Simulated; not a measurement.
Results of a calculation; reference values are marked as such.
Species: the curium ion Cm14+. Configuration: [Hg] 5f1 6p1.

Level of theory: Dirac Kohn-Sham, exchange-only PBE, spin-unpolarised, spherical densities, finite nucleus; open shells fill j = l - 1/2 first; Fermi nuclear charge, rms radius 5.8153 fm (a radial shooting solver on a logarithmic mesh with Libxc functionals).

Energy parts (eV):
total: -851206.05
kinetic: 1066959.49
electron-nucleus: -2198679.99
Hartree: 294202.46
exchange: -13688.02

Orbitals (lengths in bohr, moments of r in powers of bohr; <r^-3> diverges for s and p1/2):
[
 {"orbital": "1s1/2", "occ.": "2", "eigenvalue (eV)": "-128613.9", "<r^-3>": "-", "<r^2>": "0.0002319", "<r^4>": "1.560e-07", "small-component weight": "1.41e-01"},
 {"orbital": "2s1/2", "occ.": "2", "eigenvalue (eV)": "-24624.04", "<r^-3>": "-", "<r^2>": "0.003390", "<r^4>": "0.00002069", "small-component weight": "3.34e-02"},
 {"orbital": "2p1/2", "occ.": "2", "eigenvalue (eV)": "-23818.43", "<r^-3>": "-", "<r^2>": "0.002309", "<r^4>": "0.00001164", "small-component weight": "3.37e-02"},
 {"orbital": "2p3/2", "occ.": "4", "eigenvalue (eV)": "-19079.44", "<r^-3>": "41290", "<r^2>": "0.003469", "<r^4>": "0.00002369", "small-component weight": "2.79e-02"},
 {"orbital": "3s1/2", "occ.": "2", "eigenvalue (eV)": "-6491.082", "<r^-3>": "-", "<r^2>": "0.02196", "<r^4>": "0.0007341", "small-component weight": "1.16e-02"},
 {"orbital": "3p1/2", "occ.": "2", "eigenvalue (eV)": "-6116.943", "<r^-3>": "-", "<r^2>": "0.01961", "<r^4>": "0.0006161", "small-component weight": "1.15e-02"},
 {"orbital": "3p3/2", "occ.": "4", "eigenvalue (eV)": "-5012.710", "<r^-3>": "10440", "<r^2>": "0.02567", "<r^4>": "0.001032", "small-component weight": "9.85e-03"},
 {"orbital": "3d3/2", "occ.": "4", "eigenvalue (eV)": "-4417.628", "<r^-3>": "1866", "<r^2>": "0.01916", "<r^4>": "0.0006456", "small-component weight": "9.74e-03"},
 {"orbital": "3d5/2", "occ.": "6", "eigenvalue (eV)": "-4199.132", "<r^-3>": "1399", "<r^2>": "0.02076", "<r^4>": "0.0007463", "small-component weight": "9.33e-03"},
 {"orbital": "4s1/2", "occ.": "2", "eigenvalue (eV)": "-1880.342", "<r^-3>": "-", "<r^2>": "0.1008", "<r^4>": "0.01453", "small-component weight": "4.27e-03"},
 {"orbital": "4p1/2", "occ.": "2", "eigenvalue (eV)": "-1708.165", "<r^-3>": "-", "<r^2>": "0.09982", "<r^4>": "0.01459", "small-component weight": "4.18e-03"},
 {"orbital": "4p3/2", "occ.": "4", "eigenvalue (eV)": "-1413.427", "<r^-3>": "2827", "<r^2>": "0.1262", "<r^4>": "0.02315", "small-component weight": "3.53e-03"},
 {"orbital": "4d3/2", "occ.": "4", "eigenvalue (eV)": "-1139.064", "<r^-3>": "479.2", "<r^2>": "0.1241", "<r^4>": "0.02361", "small-component weight": "3.31e-03"},
 {"orbital": "4d5/2", "occ.": "6", "eigenvalue (eV)": "-1085.581", "<r^-3>": "349.1", "<r^2>": "0.1322", "<r^4>": "0.02673", "small-component weight": "3.16e-03"},
 {"orbital": "4f5/2", "occ.": "6", "eigenvalue (eV)": "-724.6894", "<r^-3>": "88.75", "<r^2>": "0.1222", "<r^4>": "0.02614", "small-component weight": "2.82e-03"},
 {"orbital": "4f7/2", "occ.": "8", "eigenvalue (eV)": "-710.1974", "<r^-3>": "82.60", "<r^2>": "0.1261", "<r^4>": "0.02772", "small-component weight": "2.76e-03"},
 {"orbital": "5s1/2", "occ.": "2", "eigenvalue (eV)": "-613.9968", "<r^-3>": "-", "<r^2>": "0.4136", "<r^4>": "0.2374", "small-component weight": "1.46e-03"},
 {"orbital": "5p1/2", "occ.": "2", "eigenvalue (eV)": "-543.9996", "<r^-3>": "-", "<r^2>": "0.4414", "<r^4>": "0.2741", "small-component weight": "1.37e-03"},
 {"orbital": "5p3/2", "occ.": "4", "eigenvalue (eV)": "-468.0441", "<r^-3>": "732.8", "<r^2>": "0.5494", "<r^4>": "0.4226", "small-component weight": "1.15e-03"},
 {"orbital": "5d3/2", "occ.": "4", "eigenvalue (eV)": "-363.1521", "<r^-3>": "109.4", "<r^2>": "0.6480", "<r^4>": "0.6064", "small-component weight": "9.72e-04"},
 {"orbital": "5d5/2", "occ.": "6", "eigenvalue (eV)": "-351.1005", "<r^-3>": "79.33", "<r^2>": "0.6861", "<r^4>": "0.6784", "small-component weight": "9.26e-04"},
 {"orbital": "5f5/2", "occ.": "1", "eigenvalue (eV)": "-230.7190", "<r^-3>": "14.67", "<r^2>": "0.9823", "<r^4>": "1.474", "small-component weight": "6.44e-04"},
 {"orbital": "5f7/2", "occ.": "0", "eigenvalue (eV)": "-228.3775", "<r^-3>": "13.66", "<r^2>": "1.006", "<r^4>": "1.542", "small-component weight": "6.31e-04"},
 {"orbital": "6s1/2", "occ.": "2", "eigenvalue (eV)": "-265.1423", "<r^-3>": "-", "<r^2>": "1.528", "<r^4>": "3.142", "small-component weight": "5.12e-04"},
 {"orbital": "6p1/2", "occ.": "1", "eigenvalue (eV)": "-238.7161", "<r^-3>": "-", "<r^2>": "1.702", "<r^4>": "3.921", "small-component weight": "4.67e-04"},
 {"orbital": "6p3/2", "occ.": "0", "eigenvalue (eV)": "-216.9408", "<r^-3>": "215.5", "<r^2>": "2.039", "<r^4>": "5.585", "small-component weight": "4.08e-04"}
]

The highest occupied level is 5f5/2 at -230.72 eV. For comparison, the ionisation energy in NIST's Atomic Spectra Database is 253 eV (theoretical). In exact Kohn-Sham theory the highest level is minus the ionisation energy, but local and semilocal functionals leave it too shallow, through self-interaction and a potential that decays too fast; potentials with the right tail come closer. Summed over all electrons, <r^2> = 20.71 bohr^2, which gives a Langevin (diamagnetic) susceptibility term of -16.4 x 10^-6 cm^3/mol.

Beside tabulated values, note that spin-unpolarised runs miss the spin-polarisation part of the exchange energy of open shells.

Cost: the calculation behind this took 0.17 s (wall time) on one thread (processor not recorded).
